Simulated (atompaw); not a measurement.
## Ru (Z = 44): PAW (atompaw) pseudisation with PBE, scalar-relativistic reference atom.

atompaw 4.2.0.5 input, output lines left out:

```
Ru 44
GGA-PBE scalarrelativistic loggrid 1500 logderivrange -8 5 326
5 5 4 0 0 0
5 0 1
5 1 0
4 2 7
0 0 0
c
c
c
v
v
c
c
v
v
c
v
2
2.25 1.95 1.80 2.20
n
n
y
2.65
n
custom rrkj gramschmidtortho sinc
3 0 troulliermartins
1.55
1.55
1.20
2.25
2.25
1.50
```

What the tests gave:

- Cutoffs needed: 50 Ry and 100 Ry (the cutoffs (Ry, on a coarse ladder) from which the occupation-weighted sum of valence levels, in a spherical-Bessel basis at the reference potential, stays within 10 and 1 mRy of its value at 400 Ry)
- Ghost test: no extra level below or beside the all-electron valence levels (s, p, d, f tested) (spherical-Bessel basis up to 400 Ry, 20 bohr box)
- Lowest eigenvalue of the overlap operator: 0.01 (s channel)
- Overlap eigenvalues printed by atompaw (projector basis): 0.00956, 0.193, 0.437, 1.22, 1.12e+03, 3.71e+03
- Share of each valence orbital outside the PAW sphere: 4s 0 %, 5s 82 %, 4p 1 %, 5p 96 %, 4d 20 %

Generation and tests took about 3.6 s on one core of a shared server CPU.
